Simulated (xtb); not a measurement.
xtb input:

```bash
xtb mol.xyz --gfn 1 --sp --chrg 0 --uhf 1
```
mol.xyz:
```
4

W      0.03710101     0.05296509     0.04995165
O      1.51758210    -0.55095755    -0.55741779
O     -0.51686346    -0.91891025     1.34379327
F     -1.19458044     0.87105840    -1.10971402
```

Question: Which total energy does the run end on?

Answer: -16.90019 Eh (GFN1-xTB).
